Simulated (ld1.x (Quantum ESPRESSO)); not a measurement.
## Be PAW: all-electron and pseudo phase curves

```json
{"Element": "beryllium", "Generator": "ld1.x (Quantum ESPRESSO) 7.5", "Type": "PAW", "Functional": "PBE", "Relativity": "scalar-relativistic", "Frozen core": "none", "Valence charge": "4", "Reference configuration": "1s2 2s1.75 2p0.25", "Partial waves": "1s (bound): rcut 0.65, rcutus 0.70 bohr; 2s (bound): rcut 0.65, rcutus 0.70 bohr; 2p (bound): rcut 2.35, rcutus 3.30 bohr; 2p channel at 0.2 Ry: rcut 2.35, rcutus 3.30 bohr", "Local potential": "all-electron potential smoothed inside 3.10 bohr (lloc = -1)", "Core correction": "none", "Augmentation charge": "BESSEL, radius 0.75 bohr"}
```

The phase is arctan(r·u′/u) with u = r·R(r), unwrapped; energies in Ry, scanned from -10 to 5 Ry. A pole is an energy at which the radial function vanishes at the test radius. The pseudo phase is shifted by a multiple of π to meet the all-electron one at the reference energy, and phase errors are pseudo minus all-electron; the curves can meet again beyond the range given. Levels narrower than the energy grid can be missing from the lists of poles.

| channel | radius (bohr) | reference energy (Ry) | poles, all-electron | poles, pseudo | unbroken range about the reference energy with phases within 0.05 rad | phase error 1 Ry above the reference energy (rad) |
| --- | --- | --- | --- | --- | --- | --- |
| s | 3.61 | -0.42 | -0.13, 2.85 | -0.13, 2.95 | below 1.0 | +0.006 |
| p | 3.61 | -0.16 | 0.19, 2.66 | 0.19, 2.63 | below 3.8 | +0.001 |

Phases in the p channel:

```json
{"E (Ry)": "-10.00", "all-electron": "1.482", "pseudo": "1.482"}
{"E (Ry)": "-9.52", "all-electron": "1.480", "pseudo": "1.480"}
{"E (Ry)": "-9.04", "all-electron": "1.478", "pseudo": "1.478"}
{"E (Ry)": "-8.56", "all-electron": "1.475", "pseudo": "1.475"}
{"E (Ry)": "-8.08", "all-electron": "1.472", "pseudo": "1.472"}
{"E (Ry)": "-7.60", "all-electron": "1.469", "pseudo": "1.469"}
{"E (Ry)": "-7.12", "all-electron": "1.466", "pseudo": "1.466"}
{"E (Ry)": "-6.64", "all-electron": "1.462", "pseudo": "1.462"}
{"E (Ry)": "-6.16", "all-electron": "1.457", "pseudo": "1.458"}
{"E (Ry)": "-5.68", "all-electron": "1.453", "pseudo": "1.453"}
{"E (Ry)": "-5.20", "all-electron": "1.447", "pseudo": "1.447"}
{"E (Ry)": "-4.72", "all-electron": "1.441", "pseudo": "1.441"}
{"E (Ry)": "-4.24", "all-electron": "1.433", "pseudo": "1.433"}
{"E (Ry)": "-3.76", "all-electron": "1.424", "pseudo": "1.424"}
{"E (Ry)": "-3.28", "all-electron": "1.413", "pseudo": "1.413"}
{"E (Ry)": "-2.80", "all-electron": "1.399", "pseudo": "1.399"}
{"E (Ry)": "-2.32", "all-electron": "1.380", "pseudo": "1.380"}
{"E (Ry)": "-1.84", "all-electron": "1.353", "pseudo": "1.353"}
{"E (Ry)": "-1.36", "all-electron": "1.310", "pseudo": "1.310"}
{"E (Ry)": "-0.88", "all-electron": "1.219", "pseudo": "1.220"}
{"E (Ry)": "-0.40", "all-electron": "0.805", "pseudo": "0.805"}
{"E (Ry)": "0.08", "all-electron": "-1.462", "pseudo": "-1.462"}
{"E (Ry)": "0.56", "all-electron": "-1.795", "pseudo": "-1.795"}
{"E (Ry)": "1.04", "all-electron": "-2.321", "pseudo": "-2.318"}
{"E (Ry)": "1.52", "all-electron": "-4.187", "pseudo": "-4.184"}
{"E (Ry)": "2.00", "all-electron": "-4.565", "pseudo": "-4.566"}
{"E (Ry)": "2.48", "all-electron": "-4.683", "pseudo": "-4.686"}
{"E (Ry)": "2.96", "all-electron": "-4.758", "pseudo": "-4.765"}
{"E (Ry)": "3.44", "all-electron": "-4.836", "pseudo": "-4.855"}
{"E (Ry)": "3.92", "all-electron": "-4.979", "pseudo": "-5.050"}
{"E (Ry)": "4.40", "all-electron": "-5.709", "pseudo": "-6.381"}
{"E (Ry)": "4.88", "all-electron": "-7.449", "pseudo": "-7.536"}
```

The run behind this took 1.1 s on one thread (processor not recorded).
